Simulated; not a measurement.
Species: neutral roentgenium. Configuration: [Rn] 5f14 6d10 7s1 (a chosen configuration; the ground configuration is not known).

Method: Dirac Kohn-Sham, LDA (Slater exchange, Perdew-Wang correlation), spin-unpolarised, spherical densities, point nucleus; computed with a radial shooting solver on a logarithmic mesh with Libxc functionals.

Energy parts (eV):
total: -1260529.32
kinetic: 1822261.79
electron-nucleus: -3515145.73
Hartree: 450589.45
exchange-correlation: -18234.83

Orbitals (lengths in bohr, moments of r in powers of bohr; <r^-3> diverges for s and p1/2; r(90%) holds 90 % of the orbital's charge):
| orbital | occ. | eigenvalue (eV) | r(90%) | <r^2> | <r^-3> | small-component weight |
|---|---|---|---|---|---|---|
| 1s1/2 | 2 | -188023.1 | 0.0189 | 0.0001434 | - | 2.04e-01 |
| 2s1/2 | 2 | -38036.38 | 0.0659 | 0.002045 | - | 5.02e-02 |
| 2p1/2 | 2 | -36827.74 | 0.0558 | 0.001333 | - | 5.03e-02 |
| 2p3/2 | 4 | -26483.09 | 0.0735 | 0.002486 | 71490 | 3.81e-02 |
| 3s1/2 | 2 | -10147.91 | 0.161 | 0.01355 | - | 1.76e-02 |
| 3p1/2 | 2 | -9613.677 | 0.154 | 0.01191 | - | 1.75e-02 |
| 3p3/2 | 4 | -7116.725 | 0.186 | 0.01791 | 19340 | 1.39e-02 |
| 3d3/2 | 4 | -6364.878 | 0.165 | 0.01312 | 3504 | 1.38e-02 |
| 3d5/2 | 6 | -5935.796 | 0.173 | 0.01463 | 2350 | 1.30e-02 |
| 4s1/2 | 2 | -2874.478 | 0.333 | 0.06110 | - | 6.82e-03 |
| 4p1/2 | 2 | -2624.657 | 0.332 | 0.05962 | - | 6.70e-03 |
| 4p3/2 | 4 | -1915.981 | 0.392 | 0.08398 | 5638 | 5.29e-03 |
| 4d3/2 | 4 | -1551.883 | 0.389 | 0.07982 | 998.3 | 5.07e-03 |
| 4d5/2 | 6 | -1437.083 | 0.404 | 0.08674 | 645.2 | 4.78e-03 |
| 4f5/2 | 6 | -958.5140 | 0.387 | 0.07454 | 175.1 | 4.43e-03 |
| 4f7/2 | 8 | -924.8741 | 0.394 | 0.07758 | 158.8 | 4.31e-03 |
| 5s1/2 | 2 | -733.5836 | 0.648 | 0.2371 | - | 2.57e-03 |
| 5p1/2 | 2 | -624.7422 | 0.666 | 0.2477 | - | 2.45e-03 |
| 5p3/2 | 4 | -422.6543 | 0.787 | 0.3464 | 1598 | 1.88e-03 |
| 5d3/2 | 4 | -271.3468 | 0.849 | 0.3933 | 254.4 | 1.64e-03 |
| 5d5/2 | 6 | -242.8177 | 0.887 | 0.4287 | 160.7 | 1.52e-03 |
| 6s1/2 | 2 | -126.7387 | 1.34 | 1.005 | - | 7.45e-04 |
| 6p1/2 | 2 | -88.8285 | 1.45 | 1.167 | - | 6.43e-04 |
| 5f5/2 | 6 | -65.5387 | 1.09 | 0.6111 | 31.46 | 1.08e-03 |
| 5f7/2 | 8 | -59.7087 | 1.12 | 0.6423 | 27.96 | 1.04e-03 |
| 6p3/2 | 4 | -48.3717 | 1.82 | 1.801 | 295.6 | 4.23e-04 |
| 7s1/2 | 1 | -8.8283 | 3.77 | 7.418 | - | 9.68e-05 |
| 6d3/2 | 4 | -8.3986 | 2.71 | 3.651 | 26.19 | 2.19e-04 |
| 6d5/2 | 6 | -5.6557 | 3.04 | 4.512 | 14.57 | 1.81e-04 |

The highest occupied level is 6d5/2 at -5.656 eV. The density falls to 0.001 e/bohr^3 at r = 4.37 bohr.

The run behind this needed 0.26 s of wall time on one thread (processor not recorded).
